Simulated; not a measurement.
`C[BH][SnH2][Cl]` + `FCS` → `FC[S][SnH2][Cl]` + `BC`  (cleavage of the Sn–B bond)

Calculated with an electronic-structure code (gas phase, PBE0-D4/def2-TZVP geometries, no zero-point term in ΔE). CCSD(T)/CBS adds triple-zeta CCSD(T) − MP2 to the extrapolated MP2 energy (def2 sets, frozen cores). This one scheme is used for every species. Elements past krypton have def2 core potentials. For Sn outer-core shells are correlated without core-valence functions, which leaves a few kJ/mol of doubt a bond. One conformer a species, not always the lowest.

`C[BH][SnH2][Cl]`:

```xyz
10

C    -1.300   -1.145   -0.123
B    -0.719    0.287   -0.150
Sn    1.483    0.713    0.074
Cl    1.752    3.018    0.454
H    -0.611   -1.968   -0.318
H    -1.634   -1.258    0.925
H    -2.206   -1.262   -0.724
H    -1.445    1.234   -0.230
H     2.425    0.404   -1.320
H     2.255   -0.022    1.412
```

`FCS`:

Z-matrix (Å, degrees):
```
C
S 1 1.789
F 1 1.375 2 113.1
H 1 1.090 2 110.8 3 121.5
H 1 1.092 2 106.3 3 -118.9
H 2 1.342 1 96.6 3 -76.4
```

`FC[S][SnH2][Cl]`:

Cartesian coordinates in Å:
```
F 1.967 0.622 0.455
C 0.945 1.300 -0.163
S 0.152 0.321 -1.454
Sn -0.868 -1.349 -0.078
Cl -2.044 -0.168 1.559
H 1.358 2.179 -0.661
H 0.221 1.595 0.598
H 0.255 -2.297 0.772
H -1.987 -2.203 -1.028
```

`BC`:

```xyz
7

B    -0.306   -0.147   -0.811
C     0.306    0.098    0.590
H    -0.472    0.759   -1.578
H    -0.688   -1.236   -1.134
H     0.961    0.968    0.666
H    -0.575    0.332    1.215
H     0.774   -0.773    1.052
```

| level | ΔE (kcal/mol) |
| --- | --- |
| HF/def2-TZVPP | -15.7 |
| CCSD(T)/def2-TZVPP | -14.1 |

What does CCSD(T)/CBS give? (Estimate.)

The calculation gave: -15.1 kcal/mol. The listed levels differ from it by -0.6, 1.0 kcal/mol.

Largest T1 diagnostic among the species: 0.012.

The D4 term adds −1.4 kcal/mol with B3LYP and −0.8 kcal/mol with PBE0; it sums over pairs of atoms, weighted by their polarisabilities, and B3LYP, whose exchange is more repulsive, gets the larger term.

CCSD(T)/CBS has its own doubt, a few kJ/mol and more with outer-core shells, so smaller differences from it don't rank the levels.

B3LYP here is the variant with VWN-RPA as its local correlation; programs differ in this.

Wall times of runs on species here (6 to 10 atoms): PBE0-D4/def2-TZVPP single point (4 runs), 1.3 to 7 s each; CCSD(T)/def2-TZVPP single point (4 runs), 7 s to 8 min each; PBE0-D4/def2-TZVP vibrational analysis (3 runs), 38 to 73 s each; PBE0-D4/def2-TZVP relaxation (4 runs), 12 to 91 s each. They ran on 2 to 4 threads of various Arm Neoverse and Intel Xeon processors (where recorded). Some hosts were shared with other jobs. The program was a development build.
